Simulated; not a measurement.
Molecule: GaO$_{2}$, charge 0, multiplicity 2. 
Coordinates optimised at B3LYP-D3(BJ)/def2-TZVP:
```
Ga
O 1 1.6959
O 1 1.6959 2 180.00
```
Charge 0, spin multiplicity 2.

Property: vertical electron affinity (to the singlet state of charge -1; a negative value means that the extra electron is unbound and the number depends on the basis; each state is the SCF solution reached for its spin; for the singlet T1 is 0.026; for the doublet T1 is 0.049), in eV. Cores are frozen in the correlated levels unless marked. UHF or UKS for open shells. Spin-orbit coupling is left out. Frozen are the shells of the preceding noble gas and the d and f shells that filled before the atom's block. No relativistic terms. Anions need diffuse functions: aug- sets have them; def2-D sets add few. 

| level | program | vertical electron affinity (eV) |
|---|---|---|
| SVWN5/def2-TZVPD | unnamed code | (withheld) |
| PBE/def2-TZVPD | unnamed code | 3.63 |
| r2SCAN/def2-TZVPD | unnamed code | 3.64 |
| B3LYP/def2-TZVPD | unnamed code | 3.84 |
| PBE0/def2-TZVPD | unnamed code | 3.76 |
| BHLYP/def2-TZVPD | unnamed code | (withheld) |
| CAM-B3LYP/def2-TZVPD | unnamed code | 4.08 |
| wB97M-V/def2-TZVPD | unnamed code | 4.12 |
| wB97X-V/def2-TZVPD | unnamed code | (withheld) |
| wB97X/def2-TZVPD | unnamed code | 4.13 |
| CCSD/aug-cc-pVDZ | unnamed code | (withheld) |
| CCSD/aug-cc-pVTZ | unnamed code | 3.97 |

Question: What belongs in the gaps?

Answer: 
- SVWN5/def2-TZVPD, vertical electron affinity (eV): 3.98
- BHLYP/def2-TZVPD, vertical electron affinity (eV): 3.72
- wB97X-V/def2-TZVPD, vertical electron affinity (eV): 4.09
- CCSD/aug-cc-pVDZ, vertical electron affinity (eV): 3.91
